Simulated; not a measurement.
Consider the cleavage of the B–Si bond: `B[SiH](Cl)Br` + NH₃ → `BN` + `Cl[SiH2]Br`.

Program: an electronic-structure code. Geometries: PBE0-D4/def2-TZVP. ΔE: electronic, gas phase. CCSD(T)/CBS is the MP2 limit (def2-TZVPP, def2-QZVPP) plus CCSD(T) − MP2 in def2-TZVPP, frozen cores. This one scheme is used for every species. For Br outer-core shells are correlated without core-valence functions, which leaves a few kJ/mol of doubt a bond. Scalar relativity is left out up to krypton. Close contacts that the SMILES don't draw, and that count in the energies: Br···B 2.50 Å in `B[SiH](Cl)Br`.

```csv
species,CCSD(T)/CBS(def2) energy (Eh)
`B[SiH](Cl)Br`,-3348.83268
NH₃,-56.50880
`BN`,-81.93499
`Cl[SiH2]Br`,-3323.46904
```

Problem. Work out ΔE.

Solution. ΔE = (-81.93499) + (-3323.46904) − (-3348.83268) − (-56.50880) = -0.06255 Eh = -1.70 eV.

Largest T1 diagnostic among the species: 0.012.

Leaving LDA and LC-ωPBE aside and taking each functional with its dispersion term where it has one, the values, not all of them listed here, spread over 0.35 eV, from CAM-B3LYP-D4 to revPBE-D4. In def2-TZVPP, CCSD(T) changes the Hartree–Fock value by +0.37 eV (the triples alone add +0.06 eV) and MP2 changes it by +0.34 eV. From BLYP to BHLYP (50 % exact exchange), in def2-TZVPP and without D4, ΔE moves by −0.16 eV.

Wall times of runs on species here (4 to 7 atoms): revPBE-D4/def2-TZVPP single point (4 runs), 0.55 to 2.5 s each; PBE0-D4/def2-TZVP vibrational analysis (4 runs), 7.5 s to 2.4 min each. They ran on 2 threads of AMD EPYC 7R13 or Arm Neoverse V2 (where recorded). Some hosts were shared, so the times are rough. The program was a development build.
